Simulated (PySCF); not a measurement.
The aim was a calculation of C2H12Si3, singlet, at a GFN2-xTB geometry with CASSCF(8,6)/STO-3G (PySCF).

PySCF was given this input:
```python
from pyscf import gto, scf, mcscf
import numpy

mol = gto.M(
    atom='''
Si   -2.128980   -0.588201    0.227824
C    -2.540748    1.025996   -0.687218
Si    0.141079   -1.015935    0.052337
Si    1.558025    0.812897    0.264207
C     3.325658    0.403711   -0.302985
H    -2.566536   -0.422180    1.622267
H    -2.998122   -1.635316   -0.330220
H    -2.295244    0.954294   -1.743190
H    -1.981137    1.862535   -0.277270
H    -3.596153    1.270412   -0.613738
H     0.510378   -2.044290    1.041531
H     0.416881   -1.694446   -1.228577
H     1.103774    1.963751   -0.533947
H     1.640999    1.302388    1.649168
H     3.338553    0.094423   -1.344515
H     3.744091   -0.409344    0.283782
H     3.991323    1.256871   -0.205236
''',
    basis='sto-3g',
    charge=0,
    spin=0,
    verbose=4,
)

mf = scf.RHF(mol)
mf.kernel()
mc = mcscf.CASSCF(mf, 6, 8)
mc.fix_spin_(ss=0.0)
mc.max_cycle_macro = 1
mc.kernel()
occ = numpy.linalg.eigvalsh(mc.fcisolver.make_rdm1(mc.ci, mc.ncas, mc.nelecas))[::-1]
ss = mc.fcisolver.spin_square(mc.ci, mc.ncas, mc.nelecas)[0]
print('natural occupations', occ.round(4), ' <S^2>', round(ss, 4))
```

It wrote (shortened):

```
******** <class 'pyscf.mcscf.mc1step.CASSCF'> ********
CAS (4e+4e, 6o), ncore = 29, nvir = 14
max_cycle_macro = 1
max_cycle_micro = 4
conv_tol = 1e-07
conv_tol_grad = None
orbital rotation max_stepsize = 0.02
orbital rotation threshold for CI restart = 0.01
augmented hessian ah_max_cycle = 30
augmented hessian ah_conv_tol = 1e-12
augmented hessian ah_linear dependence = 1e-14
augmented hessian ah_level shift = 1e-08
augmented hessian ah_start_tol = 2.5
augmented hessian ah_start_cycle = 3
augmented hessian ah_grad_trust_region = 3
kf_trust_region = 3
kf_interval = 4
ci_response_space = 4
ci_grad_trust_region = 3
with_dep4 0
natorb = False
canonicalization = True
sorting_mo_energy = False
ao2mo_level = 2
internal_rotation = False
******** <class 'pyscf.fci.addons.SpinPenaltyFCISolver'> ********
max. cycles = 50
conv_tol = 1e-08
davidson only = True
linear dependence = 1e-12
level shift = 0.001
max iter space = 12
nroots = 1
pspace_size = 400
spin = None
CASCI E = -938.684134742025  S^2 = 0.0000000
Set conv_tol_grad to 0.000316228
macro iter   1 ( 21 JK    4 micro), CASSCF E = -938.693326024747  dE = -9.19128272e-03  S^2 = 0.0000000
               |grad[o]|=0.0117  |grad[c]|=0.0307  |ddm|=0.0265  |maxRot[o]|=0.313
1-step CASSCF not converged,   1 macro ( 21 JK   4 micro) steps
CASSCF canonicalization
Density matrix diagonal elements [1.99891196 1.99957929 1.98364328 1.9783887  0.02259081 0.01688597]
CASSCF energy = -938.693326024747
CASCI E = -938.693326024747  E(CI) = -9.52303210211630  S^2 = 0.0000000
natural occupations [1.9999 1.9999 1.9829 1.9779 0.0226 0.0169]  <S^2> 0.0
```

Q: Diagnose this run.

A: max_cycle_macro is too small. The run doesn't converge: `1-step CASSCF not converged,   1 macro ( 21 JK   4 micro) steps`. Mend: leave the default.
```diff
 mc.fix_spin_(ss=0.0)
-mc.max_cycle_macro = 1
 mc.kernel()
```
The mended run converges to -938.69708 Eh.
